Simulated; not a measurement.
Calculated with an electronic-structure code (gas phase, PBE0-D4/def2-TZVP geometries, no zero-point term in ΔE). CCSD(T)/CBS is the MP2 limit (def2-TZVPP, def2-QZVPP) plus CCSD(T) − MP2 in def2-TZVPP, frozen cores. Functionals use def2-TZVPP. For Ge outer-core shells are correlated without core-valence functions, which leaves a few kJ/mol of doubt a bond. Scalar relativity is left out up to krypton. One conformer a species, not always the lowest.

`C=NB(N)O` + `N[CH](F)[GeH3]` → `NB(N)O` + `C=N[CH](F)[GeH3]`  (redistribution)

Problem. Is it downhill or uphill in electronic energy at CCSD(T)/CBS, and by how much? (Best estimate.)

Solution. The program gave: Downhill: ΔE = -0.29 eV.

Problem. What do these levels give: r2SCAN, HF/def2-TZVPP, MP2/def2-TZVPP, SCS-MP2/def2-TZVPP, CCSD(T)/def2-TZVPP, MP2/def2-QZVPP? (Best estimate.)

Solution. The program gave: r2SCAN -0.27, HF/def2-TZVPP -0.26, MP2/def2-TZVPP -0.28, SCS-MP2/def2-TZVPP -0.26, CCSD(T)/def2-TZVPP -0.27, MP2/def2-QZVPP -0.29 eV.

Largest T1 diagnostic among the species: 0.012.

Wall times of runs on species here (9 to 11 atoms): PBE0-D4/def2-TZVPP single point (4 runs), 1.7 to 2.6 s each on 2 to 4 threads; PBE0-D4/def2-TZVP vibrational analysis (2 runs), 1.8 to 1.9 min each on 2 threads. They ran on AMD EPYC 9B14 or Intel Xeon 6975P-C (where recorded). Some hosts were shared, and the program was a development build.
